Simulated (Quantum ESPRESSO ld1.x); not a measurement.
Values are calculated unless marked as measured or tabulated.
Rn4+, 82 electrons, occupied as [Hg] 6p2.

Code: ld1.x of Quantum ESPRESSO 7.5. Model: Dirac Kohn-Sham, Wu-Cohen GGA, spin-unpolarised, spherical densities, point nucleus; open shells fill j = l - 1/2 first.

Energy parts (eV):
| part | energy |
|---|---|
| total | -642634 |
| kinetic | 762890 |
| electron-nucleus | -1635264 |
| Hartree | 241212 |
| exchange-correlation | -11472 |

Orbitals (lengths in bohr, moments of r in powers of bohr; r(max) is where P^2 peaks; r(90%) holds 90 % of the orbital's charge):
orbital  occ.  eigenvalue (eV)    r(max)   <1/r>  r(90%)      <r^2>
1s1/2       2         -98490.9  0.009114   109.5  0.0277  0.0003149
2s1/2       2         -17951.6   0.05363   27.29  0.0984   0.004693
2p1/2       2         -17270.7   0.03889   27.21  0.0857   0.003277
2p3/2       4         -14518.8   0.04708   21.08  0.0982   0.004452
3s1/2       2         -4433.91    0.1510   9.982   0.240    0.03036
3p1/2       2         -4125.71    0.1403   9.884   0.231    0.02747
3p3/2       4         -3503.29    0.1568   8.273   0.255    0.03371
3d3/2       4         -3004.16    0.1212   8.175   0.229    0.02553
3d5/2       6         -2873.91    0.1257   7.830   0.236    0.02721
4s1/2       2         -1089.23    0.3379   4.258   0.511     0.1435
4p1/2       2         -953.532    0.3347   4.146   0.517     0.1446
4p3/2       4         -797.021    0.3674   3.590   0.567     0.1742
4d3/2       4         -577.804    0.3569   3.400   0.583     0.1777
4d5/2       6         -548.661    0.3666   3.279   0.599     0.1875
4f5/2       6         -262.491    0.3185   2.975   0.635     0.1936
4f7/2       8         -255.447    0.3229   2.929   0.643     0.1991
5s1/2       2         -243.340    0.7202   1.825    1.09     0.6615
5p1/2       2         -194.151    0.7485   1.708    1.16     0.7388
5p3/2       4         -161.298    0.8223   1.504    1.28     0.8990
5d3/2       4         -90.7822    0.9193   1.257    1.55      1.257
5d5/2       6         -86.2942    0.9461   1.213    1.60      1.337
6s1/2       2         -61.1759     1.607  0.7483    2.47      3.401
6p1/2       2         -48.0426     1.778  0.6620    2.79      4.267
6p3/2       0         -42.7627     1.960  0.5958    3.05      5.131

The highest occupied level is 6p1/2 at -48.043 eV. Summed over all electrons, <r^2> = 41.19 bohr^2, which gives a Langevin (diamagnetic) susceptibility term of -32.6 x 10^-6 cm^3/mol. For comparison, the ionisation energy in NIST's Atomic Spectra Database is 53 eV (theoretical). In exact Kohn-Sham theory the highest level is minus the ionisation energy, but local and semilocal functionals leave it too shallow, through self-interaction and a potential that decays too fast; potentials with the right tail come closer. The density falls to 0.001 e/bohr^3 at r = 3.44 bohr.

Beside tabulated values, note that spin-unpolarised runs miss the spin-polarisation part of the exchange energy of open shells.

Timing: the calculation behind this needed 2.1 s of wall time on one thread (processor not recorded).
